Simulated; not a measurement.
The same ligand exchange along the group B, Al, Ga, In.

Program: an electronic-structure code. Geometries: PBE0-D4/def2-TZVP. ΔE: electronic, gas phase. CCSD(T)/CBS adds triple-zeta CCSD(T) − MP2 to the extrapolated MP2 energy (def2 sets, frozen cores). This one scheme is used for every species. DFT in def2-TZVPP. Elements past krypton have def2 core potentials. For Ga, In outer-core shells are correlated without core-valence functions, which leaves a few kJ/mol of doubt a bond. Scalar relativity is left out up to krypton. Each species was taken in one conformer, which may not be the lowest.

```
                                            reaction  CCSD(T)/CBS(def2) (kcal/mol)
                `O=C=NBCl` + HCl → `ClBCl` + `N=C=O`                             ?
`O=C=[N][AlH][Cl]` + HCl → `[Cl][AlH][Cl]` + `N=C=O`                          -4.2
`O=C=[N][GaH][Cl]` + HCl → `[Cl][GaH][Cl]` + `N=C=O`                          -7.8
`O=C=[N][InH][Cl]` + HCl → `[Cl][InH][Cl]` + `N=C=O`                         -11.2
```

Q: Fill in the missing values. (Estimate.)

A: The calculation gave: `O=C=NBCl` + HCl → `ClBCl` + `N=C=O`: +4.4 kcal/mol.

Largest T1 diagnostic: 0.018, for `N=C=O`.

Wall times of runs on species here (2 to 6 atoms): PBE0-D4/def2-TZVPP single point (10 runs), 0.2 to 3.7 s each; PBE0-D4/def2-TZVP vibrational analysis (10 runs), 1.5 s to 1.8 min each. They ran on 2 to 4 threads of AMD EPYC 7R13 or Arm Neoverse V2 (where recorded). Some hosts were shared, and the program was a development build.
